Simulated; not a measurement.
Species: Cu+. Configuration: [Ar] 3d10. Calculated with a radial shooting solver on a logarithmic mesh with Libxc functionals: non-relativistic Kohn-Sham, r2SCAN, spin-polarised, spherical densities, point nucleus; meta-GGA in the generalised Kohn-Sham scheme.

Normalised radial functions P(r) = r R(r), r in bohr:

```
   r/bohr * 2p (the largest magnitude, 2.13, reaches the edge; | marks zero)
 0.006741 |*
  0.01006 | *
  0.01512 |  *
  0.02274 |      *
   0.0342 |            *
  0.05143 |                       *
  0.07734 |                                     *
   0.1163 |                                                  *
   0.1735 |                                                      *
   0.2609 |                                          *
   0.3924 |                    *
   0.5901 |    *
   0.8874 |*
    1.334 *
    2.007 *
    2.994 *
    4.502 *
     6.77 *
```

2p: eigenvalue -926.86 eV, 0 radial nodes, <r> = 0.208 bohr, 90 % of the charge inside 0.339 bohr.

The calculation behind this needed 0.11 s of wall time on one thread (processor not recorded).
